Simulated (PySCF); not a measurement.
Species: C7H8.
Atom-mapped SMILES: `[CH2:1]=[CH:2][CH2:3][CH:4]=[C:5]1[CH:6]=[CH:7]1` (hydrogens: H8, H9 on C1; H10 on C2; H11, H12 on C3; H13 on C4; H14 on C6; H15 on C7)

Structure optimised with GFN2-xTB, isolated species.

(1) List the bond lengths, angles and torsions at this level.

Results:

(1) 
```csv
bond,length (pm),order
C1=C2,132.0,double
C2–C3,149.8,single
C3–C4,150.8,single
C4=C5,131.0,double
C5–C6,145.2,single
C6=C7,132.2,double
C5–C7,145.3,single
C1–H8,107.8,single
C1–H9,107.7,single
C2–H10,108.3,single
"C3–H11, C3–H12",109.3,single
C4–H13,108.1,single
C6–H14,106.3,single
C7–H15,106.3,single
```

Bonds in one row agree within 1 pm and their mean is given. Orders are formal, as drawn. A selection of angles:
```csv
angle,degrees
C2–C1–H8,121.6
C2–C1–H9,122.3
H8–C1–H9,116.1
C1–C2–C3,124.5
C1–C2–H10,120.5
C3–C2–H10,115.0
C2–C3–C4,110.2
C2–C3–H11,109.6
C4–C3–H11,109.0
H11–C3–H12,108.6
C3–C4–C5,123.4
C3–C4–H13,116.2
C5–C4–H13,120.4
C4–C5–C6,153.5
C4–C5–C7,152.4
C6–C5–C7,54.2
C5–C6–C7,63.0
C5–C6–H14,148.0
C7–C6–H14,149.1
C6–C7–H15,148.7
C5–C7–C6,62.9
C5–C7–H15,148.4
```

Dihedral angles: C1–C2–C3–C4 -116° (anticlinal); C2–C3–C4–C5 -117° (anticlinal); C3–C4–C5–C6 -179° (antiperiplanar); C4–C5–C6–C7 178° (antiperiplanar); C4–C5–C7–C6 -178° (antiperiplanar). The mirror-image conformer, all signs reversed, is as good.

The 3-membered ring C5–C6–C7 has internal angles of 54.2° to 63.0°. Of the pairs four or more bonds apart, H8···H12 is among the closest relative to their van der Waals radii: 2.41 Å, 101 % of the sum of Bondi's values. The 7 C–C bonds span 1.310 Å (C4=C5, drawn double) to 1.508 Å (C3–C4, drawn single), a spread of 0.198 Å.

Point group: C1 (no symmetry element, even within 0.4 Å). Whether it is a minimum is left open (no frequencies). One conformer, not necessarily the lowest.

The numbers are calculated, not measured.

Time and hardware: the PBE0/pcSseg-1 NMR shielding run behind this (15 atoms in its input) took 17 s of wall time on one thread of Arm Neoverse V1, with a peak memory of 0.72 GiB. The host was shared with other jobs.
